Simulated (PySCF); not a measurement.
F2H, charge -1, multiplicity 1. Atoms are numbered in the order given.

```xyz
3

F      0.0000     0.0000     1.1504
H      0.0000     0.0000     0.0000
F      0.0000     0.0000    -1.1504
```
Charge -1, spin multiplicity 1.

Geometry: B3LYP-D3(BJ)/def2-TZVPD.

Calculation: CAM-B3LYP/def2-TZVPD in PySCF.

Mulliken values depend strongly on the basis, most of all with diffuse functions as here. ESP charges are fitted to the potential on shells at 1.4 to 2.0 van der Waals radii. Atomic charges (e):

| atom | Mulliken | ESP fit | IAO |
|---|---|---|---|
| F1 | -0.71 | -0.73 | -0.71 |
| H2 | 0.42 | 0.46 | 0.41 |
| F3 | -0.71 | -0.73 | -0.71 |
